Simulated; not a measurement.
Task: Predict a relaxed structure of Pd(C2H4)2(CO)2 (C6H8O2Pd), charge 0, singlet, at PBE-D4/def2-SVP.

Result: 
```xyz
17

C    -0.764   -0.455   -1.738
C     0.338    0.358   -1.979
C    -0.487    1.584    1.132
C    -1.178    0.543    1.669
C     2.414   -0.092    0.520
C     0.120   -2.348    0.733
O     3.534    0.099    0.741
O    -0.047   -3.445    1.063
Pd    0.583   -0.573    0.103
H    -0.814   -1.475   -2.149
H    -1.721   -0.026   -1.399
H     0.284    1.449   -1.843
H     1.192   -0.011   -2.569
H     0.384    2.023    1.642
H    -0.840    2.100    0.225
H    -2.111    0.174    1.216
H    -0.886    0.095    2.632
```
The metal has 6 neighbours: C 2.28 Å, C 2.29 Å, C 2.62 Å, C 2.61 Å, C 1.94 Å, C 1.94 Å. This is one stationary point.

In the def2 sets Pd takes a core potential; there is no spin–orbit coupling. The relaxation made no stability test and no search for a lower SCF solution. No other spin state of charge 0 was run. Another isomer (singlet) lies 0.42 eV lower at PBE0-D4/def2-TZVP; other spin states weren't run for this one.

The PBE-D4/def2-SVP relaxation behind this (17 atoms in its input) needed 35 s (wall time) on 4 threads of Intel Xeon at 2.6 GHz. The command was `dft run in.yaml --threads 4 --pin off --events-out ev --progress --plain --max-ram 4787MiB`. The host was shared, so the time is rough. The program was a development build.
